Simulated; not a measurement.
Species: Ca18+. Configuration: [He]. Method: Dirac Kohn-Sham, exchange-only LDA, spin-unpolarised, spherical densities, finite nucleus; Fermi nuclear charge, rms radius 3.4776 fm; computed with a radial shooting solver on a logarithmic mesh with Libxc functionals.

Normalised radial functions P(r) = r R(r) (large component), r in bohr:

| r | 1s1/2 |
|---|---|
| 0.003672 | 0.6157 |
| 0.004897 | 0.7989 |
| 0.006531 | 1.0281 |
| 0.008711 | 1.3089 |
| 0.01162 | 1.6423 |
| 0.0155 | 2.0212 |
| 0.02067 | 2.4247 |
| 0.02757 | 2.8111 |
| 0.03677 | 3.1148 |
| 0.04904 | 3.2501 |
| 0.06541 | 3.1315 |
| 0.08724 | 2.7145 |
| 0.1164 | 2.0446 |
| 0.1552 | 1.2775 |
| 0.207 | 0.6224 |
| 0.2761 | 0.2177 |
| 0.3682 | 0.0490 |
| 0.4911 | 0.0061 |
| 0.655 | 0.0003 |
| 0.8736 | 0.0000 |

1s1/2: eigenvalue -4990.2 eV, 0 radial nodes, <r> = 0.0762 bohr, 90 % of the charge inside 0.136 bohr.

Timing: the run behind this took 0.02 s on one thread (processor not recorded).
